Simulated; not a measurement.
The gradient vanishes at this geometry of [Cl4HSi2]+.

```xyz
7

Cl     2.4380    -1.3632    -0.1844
Si     1.2495     0.2073    -0.3088
Si    -1.0534    -0.0232     0.2224
Cl    -1.0419    -0.6274     2.1360
Cl    -1.7104    -1.4123    -1.0677
Cl    -1.8528     1.7923    -0.0553
H      1.9709     1.4265    -0.7421
```
Charge +1, spin multiplicity 1.

Problem. Minimum or saddle, according to r2SCAN/def2-TZVP, unrestricted?

Solution. First-order saddle, 43i cm⁻¹. Modes (cm⁻¹): 43i, 45, 51, 133, 170, 179, 220, 366, 444, 495, 645, 648, 660, 784, 2246. The lowest imaginary mode moves mainly H7. Stepping along it and relaxing lowers the energy by 5.91 kcal/mol: it rearranges (formed Si2–Cl4), SMILES Cl[Si@@H]1[Cl+][Si]1(Cl)Cl, and the point group is then C1 (minimum). At this point <S²> = 0.00.
